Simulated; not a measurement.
Values are calculated unless marked as measured or tabulated.
Species: Nd2+. Configuration: [Kr] 4d10 4f4 5s1 5p6 6s1 (not the ground configuration). Code: a radial shooting solver on a logarithmic mesh with Libxc functionals. Model: scalar-relativistic Kohn-Sham, PBE, spin-polarised, spherical densities, finite nucleus; open shells are filled with parallel spins first (spin-orbit coupling, left out, can overturn this in heavy ions); Fermi nuclear charge, rms radius 4.9123 fm.

Normalised radial functions P(r) = r R(r), r in bohr:

| r | 4d up | 5p down |
|---|---|---|
| 0.002074 | 0.0000 | 0.0027 |
| 0.002415 | 0.0001 | 0.0035 |
| 0.002789 | 0.0001 | 0.0045 |
| 0.003247 | 0.0002 | 0.0058 |
| 0.00378 | 0.0002 | 0.0076 |
| 0.0044 | 0.0004 | 0.0098 |
| 0.005123 | 0.0006 | 0.0127 |
| 0.005916 | 0.0008 | 0.0161 |
| 0.006887 | 0.0013 | 0.0208 |
| 0.008018 | 0.0019 | 0.0266 |
| 0.009334 | 0.0029 | 0.0339 |
| 0.01078 | 0.0043 | 0.0425 |
| 0.01255 | 0.0065 | 0.0536 |
| 0.01461 | 0.0098 | 0.0670 |
| 0.01701 | 0.0145 | 0.0828 |
| 0.0198 | 0.0215 | 0.1011 |
| 0.02287 | 0.0309 | 0.1205 |
| 0.02662 | 0.0449 | 0.1425 |
| 0.03099 | 0.0645 | 0.1648 |
| 0.03608 | 0.0916 | 0.1854 |
| 0.042 | 0.1283 | 0.2015 |
| 0.04851 | 0.1737 | 0.2091 |
| 0.05647 | 0.2346 | 0.2049 |
| 0.06574 | 0.3096 | 0.1836 |
| 0.07653 | 0.3978 | 0.1415 |
| 0.08909 | 0.4953 | 0.0770 |
| 0.1029 | 0.5889 | -0.0028 |
| 0.1198 | 0.6766 | -0.0993 |
| 0.1394 | 0.7356 | -0.1950 |
| 0.1623 | 0.7443 | -0.2703 |
| 0.189 | 0.6810 | -0.3034 |
| 0.2183 | 0.5392 | -0.2786 |
| 0.2541 | 0.2983 | -0.1847 |
| 0.2958 | -0.0241 | -0.0294 |
| 0.3444 | -0.3951 | 0.1587 |
| 0.4009 | -0.7642 | 0.3337 |
| 0.463 | -1.0589 | 0.4398 |
| 0.539 | -1.2611 | 0.4467 |
| 0.6275 | -1.3214 | 0.3273 |
| 0.7305 | -1.2423 | 0.0973 |
| 0.8504 | -1.0566 | -0.1968 |
| 0.9821 | -0.8285 | -0.4778 |
| 1.143 | -0.5822 | -0.7195 |
| 1.331 | -0.3688 | -0.8637 |
| 1.549 | -0.2085 | -0.8927 |
| 1.789 | -0.1081 | -0.8213 |
| 2.083 | -0.0471 | -0.6722 |
| 2.425 | -0.0175 | -0.4914 |
| 2.823 | -0.0054 | -0.3207 |
| 3.287 | -0.0014 | -0.1855 |
| 3.796 | -0.0003 | -0.0970 |
| 4.419 | 0.0000 | -0.0417 |
| 5.144 | 0.0000 | -0.0149 |
| 5.989 | 0.0000 | -0.0043 |
| 6.972 | 0.0000 | -0.0010 |
| 8.052 | 0.0000 | -0.0002 |
| 9.374 | 0.0000 | 0.0000 |
| 10.91 | 0.0000 | 0.0000 |

4d up: eigenvalue -136.86 eV, 1 radial node at r = 0.293 bohr, <r> = 0.708 bohr, 90 % of the charge inside 1.06 bohr. 5p down: eigenvalue -38.040 eV, 3 radial nodes at r = 0.102, 0.303, 0.770 bohr, <r> = 1.69 bohr, 90 % of the charge inside 2.46 bohr.

Run time: the calculation behind this took 0.39 s of wall time on one thread (processor not recorded).
